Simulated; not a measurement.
Reactions of `CC=NCF`.

Isolated molecules relaxed with PBE0-D4/def2-TZVP; ΔE leaves out vibrations. CCSD(T)/CBS is the MP2 limit (def2-TZVPP, def2-QZVPP) plus CCSD(T) − MP2 in def2-TZVPP, frozen cores. This one scheme is used for every species. Double bonds are as drawn, so ΔE can hold a change between cis and trans. Functionals use def2-TZVPP. For Ti outer-core shells are correlated without core-valence functions, which leaves a few kJ/mol of doubt a bond. Scalar relativity is left out up to krypton. One conformer a species, not always the lowest.

```json
{"reaction": "`C/C=N/CF` + `C=CCO` → `C=CCOCF` + `CC=N`", "HF/CBS(def2) (kJ/mol)": "-2", "ωB97X-V (kJ/mol)": "-1", "CCSD(T)/CBS(def2) (kJ/mol)": "2"}
{"reaction": "`C/C=N/CF` + HCl → `FC/N=C/Cl` + CH₄", "HF/CBS(def2) (kJ/mol)": "16", "ωB97X-V (kJ/mol)": "5", "CCSD(T)/CBS(def2) (kJ/mol)": "10"}
{"reaction": "`C/C=N/CF` + H₂O → `O/C=N/CF` + CH₄", "HF/CBS(def2) (kJ/mol)": "-31", "ωB97X-V (kJ/mol)": "-34", "CCSD(T)/CBS(def2) (kJ/mol)": "-20"}
{"reaction": "`C/C=N/CF` + `NCBO` → `COBCN` + `C=NCF`", "HF/CBS(def2) (kJ/mol)": "63", "ωB97X-V (kJ/mol)": "76", "CCSD(T)/CBS(def2) (kJ/mol)": "80"}
{"reaction": "`C/C=N/CF` + `[F][Ti]([F])([SH])[Cl]` → `C[S][Ti]([F])([F])[Cl]` + `C=NCF`", "HF/CBS(def2) (kJ/mol)": "31", "ωB97X-V (kJ/mol)": "20", "CCSD(T)/CBS(def2) (kJ/mol)": "16"}
{"reaction": "`C/C=N/CF` + `N[SiH2]F` → `FCN[SiH2]F` + `CC=N`", "HF/CBS(def2) (kJ/mol)": "7", "ωB97X-V (kJ/mol)": "4", "CCSD(T)/CBS(def2) (kJ/mol)": "5"}
```

Largest T1 diagnostic: 0.025, for `[F][Ti]([F])([SH])[Cl]`, so its coupled-cluster energy is less sure.

Wall-clock times of runs on species here (2 to 13 atoms): PBE0-D4/def2-TZVPP single point (16 runs), 0.2 to 3.5 s each on 2 to 4 threads, plus one NVIDIA H100 GPU for one of the runs; PBE0-D4/def2-TZVP vibrational analysis (12 runs), 0.8 s to 3.2 min each on 2 to 4 threads, plus one NVIDIA H100 GPU for one of the runs. They ran on various AMD EPYC, Arm Neoverse and Intel Xeon processors (where recorded). Some hosts and some GPUs were shared, and the program was a development build.
